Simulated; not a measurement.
Species: Db2+. Configuration: [Rn] 5f14 6d2 7s1. Method: Dirac Kohn-Sham, PBE, spin-unpolarised, spherical densities, finite nucleus; open shells fill j = l - 1/2 first; Fermi nuclear charge, rms radius 5.96 fm (estimated from 0.836 A^(1/3) + 0.57 fm); computed with a radial shooting solver on a logarithmic mesh with Libxc functionals. Some entries of the table are withheld. Estimate them.

orbital  occ.  eigenvalue (hartree)  <r> (bohr)
1s1/2       2             -5920.025     0.01106
2s1/2       2             -1166.885     0.04547
2p1/2       2             -1133.057     0.03592
2p3/2       4             -854.8112     0.04810
3s1/2       2             -307.0158      0.1195
3p1/2       2             -290.8993      0.1111
3p3/2       4             -224.6271      0.1328
3d3/2       4             -199.3590      0.1136
3d5/2       6             -187.1613      0.1197
4s1/2       2             -84.60374      0.2570
4p1/2       2             -76.92307         (1)
4p3/2       4             -58.54428         (2)
4d3/2       4             -46.50406      0.2861
4d5/2       6             -43.34706      0.2974
4f5/2       6                   (3)      0.2781
4f7/2       8                   (4)      0.2834
5s1/2       2             -20.72841      0.5163
5p1/2       2             -17.44154      0.5285
5p3/2       4             -12.47603      0.6119
5d3/2       4              -7.67790      0.6598
5d5/2       6              -6.95437      0.6872
6s1/2       2              -3.67941       1.113
6p1/2       2              -2.63420       1.219
6p3/2       4              -1.79707       1.478
5f5/2       6              -1.54043         (5)
5f7/2       8              -1.41784         (6)
7s1/2       1              -0.75130       2.778
6d3/2       2              -0.70760       2.105
6d5/2       0              -0.65340       2.235

Answer. 
(1) 4p1/2 <r> (bohr): 0.2531
(2) 4p3/2 <r> (bohr): 0.2937
(3) 4f5/2 eigenvalue (hartree): -27.49082
(4) 4f7/2 eigenvalue (hartree): -26.58929
(5) 5f5/2 <r> (bohr): 0.8871
(6) 5f7/2 <r> (bohr): 0.9132

The calculation behind this took 0.23 s (wall time) on one thread (processor not recorded).
